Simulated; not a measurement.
Ionisation ladder of barium, from Ba44+ to Ba55+. Each ion is in the ground configuration listed by NIST, and IE = E(next ion) - E(this ion), with E = 0 for the bare nucleus. All-electron calculation, scalar-relativistic Kohn-Sham, LDA (Slater exchange, VWN5 correlation), spin-polarised, spherical densities, finite nucleus; open shells are filled with parallel spins first (spin-orbit coupling, left out, can overturn this in heavy ions); Fermi nuclear charge, rms radius 4.8378 fm. Program: a radial shooting solver on a logarithmic mesh with Libxc functionals.

Ba44+: configuration [Ne] 3s2; E (hartree) -6277.1754; IE, Delta-SCF (eV) 3555.1; <r> HOMO (bohr) 0.259; IE, NIST (eV) 3546; kind theory; error (eV) +9.1
Ba45+: configuration [Ne] 3s1; E (hartree) -6146.5272; IE, Delta-SCF (eV) 3648.0; <r> HOMO (bohr) 0.258; IE, NIST (eV) 3640; kind theory; error (eV) +8.0
Ba46+: configuration [Ne]; E (hartree) -6012.4674; IE, Delta-SCF (eV) 8453.9; <r> HOMO (bohr) 0.0940; IE, NIST (eV) 8326; kind theory; error (eV) +127.9
Ba47+: configuration [He] 2s2 2p5; E (hartree) -5701.7911; IE, Delta-SCF (eV) 8690.7; <r> HOMO (bohr) 0.0933; IE, NIST (eV) 8565; kind theory; error (eV) +125.7
Ba48+: configuration [He] 2s2 2p4; E (hartree) -5382.4126; IE, Delta-SCF (eV) 8923.6; <r> HOMO (bohr) 0.0927; IE, NIST (eV) 8831; kind theory; error (eV) +92.6
Ba49+: configuration [He] 2s2 2p3; E (hartree) -5054.4756; IE, Delta-SCF (eV) 9240.3; <r> HOMO (bohr) 0.0917; IE, NIST (eV) 9077; kind theory; error (eV) +163.3
Ba50+: configuration [He] 2s2 2p2; E (hartree) -4714.9021; IE, Delta-SCF (eV) 9486.2; <r> HOMO (bohr) 0.0910; IE, NIST (eV) 9739; kind theory; error (eV) -252.8
Ba51+: configuration [He] 2s2 2p1; E (hartree) -4366.2904; IE, Delta-SCF (eV) 9727.9; <r> HOMO (bohr) 0.0904; IE, NIST (eV) 10023; kind theory; error (eV) -295.1
Ba52+: configuration [He] 2s2; E (hartree) -4008.7959; IE, Delta-SCF (eV) 10386.9; <r> HOMO (bohr) 0.104; IE, NIST (eV) 10376; kind theory; error (eV) +10.9
Ba53+: configuration [He] 2s1; E (hartree) -3627.0857; IE, Delta-SCF (eV) 10622.7; <r> HOMO (bohr) 0.103; IE, NIST (eV) 10616.4; kind theory; error (eV) +6.3
Ba54+: configuration [He]; E (hartree) -3236.7086; IE, Delta-SCF (eV) 43533; <r> HOMO (bohr) 0.0254; IE, NIST (eV) 43485.4; kind theory; error (eV) +47.8
Ba55+: configuration 1s1; E (hartree) -1636.8949; IE, Delta-SCF (eV) 44542; <r> HOMO (bohr) 0.0253; IE, NIST (eV) 44561.6; kind theory; error (eV) -19.5

Reference values: NIST Atomic Spectra Database (exp. = measured, semi-emp. = semi-empirical, theory = theoretical value adopted there). The ionisation energy per charge of the ion left behind rises most, in proportion, at Ba54+ ([He]), from 196.72 to 791.51 eV. Open shells are spherical and high-spin; term and fine-structure splittings are not resolved. Spin-orbit splitting is averaged out at the scalar-relativistic level.

Cost: 12 timed runs behind this took 0.03 to 0.13 s of wall time each (median 0.08 s), on one thread (processor not recorded).
